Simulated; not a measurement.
Computed with an electronic-structure code on PBE0-D4/def2-TZVP structures; ΔE is electronic, products minus reactants. CBS: MP2 limit from def2 TZ/QZ plus the TZ coupled-cluster correction, frozen cores. This one scheme is used for every species. One conformer a species, not always the lowest.

Reaction (formal exchange of groups at the Si–C bond): `B[SiH2]C=O` + `C[SiH2]BO` → `B[SiH2]B[SiH2]C` + `O=CO`

| level | ΔE (eV) |
| --- | --- |
| HF/def2-TZVPP | 0.96 |
| MP2/def2-TZVPP | 0.90 |

(1) What does CCSD(T)/CBS give? (An estimate is asked.)

Largest T1 diagnostic among the species: 0.016.

Results:

(1) The calculation gave: +0.90 eV. The listed levels differ from it by 0.06, 0.00 eV.

In def2-TZVPP, CCSD(T) changes the Hartree–Fock value by −0.08 eV (the triples alone add −0.02 eV) and MP2 changes it by −0.06 eV. The D4 term adds −0.07 eV with B3LYP and −0.04 eV with PBE0; it sums over pairs of atoms, weighted by their polarisabilities, and B3LYP, whose exchange is more repulsive, gets the larger term.

B3LYP here is the variant with VWN-RPA as its local correlation; programs differ in this.

CCSD(T)/CBS has its own doubt, a few kJ/mol and more with outer-core shells, so smaller differences from it don't rank the levels.

Wall times of runs on species here (5 to 15 atoms): PBE0-D4/def2-TZVPP single point (4 runs), 1.6 to 3.7 s each; CCSD(T)/def2-TZVPP single point (4 runs), 11 s to 9.3 min each. They ran on 2 to 4 threads of various AMD EPYC and Arm Neoverse processors. The hosts were shared, and the program was a development build.
